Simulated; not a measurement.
Reactions of `[SiH3][Si]1([SiH3])BC1`.

Computed with an electronic-structure code on PBE0-D4/def2-TZVP structures; ΔE is electronic, products minus reactants. CCSD(T)/CBS is the MP2 limit (def2-TZVPP, def2-QZVPP) plus CCSD(T) − MP2 in def2-TZVPP, frozen cores. This one scheme is used for every species. For Ge, Se outer-core shells are correlated without core-valence functions, which leaves a few kJ/mol of doubt a bond. Scalar relativity is left out up to krypton. One conformer a species, not always the lowest.

Question: Order these by ΔE at CCSD(T)/CBS, lowest first. (Best estimate.)
A. `[SiH3][Si]1([SiH3])BC1` + `OCS` → `OCS[SiH3]` + `[SiH3][SiH]1BC1`
B. `[SiH3][Si]1([SiH3])BC1` + `N=C[SeH]` → `[SiH3]/N=C\[SeH]` + `[SiH3][SiH]1BC1`
C. `[SiH3][Si]1([SiH3])BC1` + `C[SeH]` → `[SiH3][SiH]1BC1` + `[SiH3]C[SeH]`
D. `[SiH3][Si]1([SiH3])BC1` + `[SiH3]P` → `[SiH3]P[SiH3]` + `[SiH3][SiH]1BC1`
E. `[SiH3][Si]1([SiH3])BC1` + `[OH][Ge][F]` → `[F][Ge][O][SiH3]` + `[SiH3][SiH]1BC1`
F. `[SiH3][Si]1([SiH3])BC1` + `OB[SiH3]` → `[SiH3]BO[SiH3]` + `[SiH3][SiH]1BC1`
G. `[SiH3][Si]1([SiH3])BC1` + `OBOCF` → `OB([SiH3])OCF` + `[SiH3][SiH]1BC1`

Answer: E (-19.1 kcal/mol), F (-15.5 kcal/mol), A (-10.7 kcal/mol), B (-6.9 kcal/mol), D (-3.0 kcal/mol), C (+4.1 kcal/mol), G (+11.3 kcal/mol).

Largest T1 diagnostic: 0.015, for `[OH][Ge][F]`.

Wall times of runs on species here (4 to 14 atoms): PBE0-D4/def2-TZVPP single point (16 runs), 0.65 to 5.5 s each; CCSD(T)/def2-TZVPP single point (16 runs), 5 s to 9.7 min each. They ran on 2 to 4 threads of various Arm Neoverse and Intel Xeon processors (where recorded). Some hosts were shared with other jobs. The program was a development build.
